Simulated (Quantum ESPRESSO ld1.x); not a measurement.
The polonium ion Po+, configuration [Hg] 6p2 7f1 (not the ground configuration). All-electron calculation, Dirac Kohn-Sham, revPBE, spin-unpolarised, spherical densities, point nucleus; open shells fill j = l - 1/2 first. Program: ld1.x of Quantum ESPRESSO 7.5.

Normalised radial functions P(r) = r R(r) (large component), r in bohr:

| r | 6s1/2 | 6p1/2 |
|---|---|---|
| 0.001038 | 0.0417 | 0.0051 |
| 0.001502 | 0.0532 | 0.0073 |
| 0.002153 | 0.0660 | 0.0107 |
| 0.003117 | 0.0796 | 0.0160 |
| 0.004468 | 0.0906 | 0.0241 |
| 0.006468 | 0.0946 | 0.0367 |
| 0.009365 | 0.0834 | 0.0553 |
| 0.01342 | 0.0487 | 0.0794 |
| 0.01943 | -0.0158 | 0.1060 |
| 0.02785 | -0.0942 | 0.1208 |
| 0.04032 | -0.1444 | 0.0987 |
| 0.05838 | -0.0925 | 0.0129 |
| 0.08367 | 0.0724 | -0.1116 |
| 0.1211 | 0.2049 | -0.1657 |
| 0.1736 | 0.0646 | -0.0205 |
| 0.2514 | -0.2468 | 0.2135 |
| 0.3639 | -0.1739 | 0.1488 |
| 0.5216 | 0.2978 | -0.2252 |
| 0.7552 | 0.3680 | -0.3500 |
| 1.082 | -0.2528 | 0.0856 |
| 1.567 | -0.8037 | 0.6319 |
| 2.269 | -0.7074 | 0.7369 |
| 3.252 | -0.3059 | 0.4417 |
| 4.708 | -0.0590 | 0.1349 |
| 6.748 | -0.0043 | 0.0182 |
| 9.769 | -0.0001 | 0.0007 |
| 14.14 | 0.0000 | 0.0000 |
| 20.27 | 0.0000 | 0.0000 |
| 29.35 | 0.0000 | 0.0000 |
| 42.06 | 0.0000 | 0.0000 |
| 60.9 | 0.0000 | 0.0000 |

6s1/2: eigenvalue -31.114 eV, 5 radial nodes at r = 0.0180, 0.0728, 0.187, 0.419, 0.957 bohr, <r> = 1.98 bohr, 90 % of the charge inside 2.85 bohr. 6p1/2: eigenvalue -20.864 eV, 4 radial nodes at r = 0.0607, 0.179, 0.425, 1.03 bohr, <r> = 2.32 bohr, 90 % of the charge inside 3.38 bohr.

The calculation behind this took 1 s on one thread (processor not recorded).
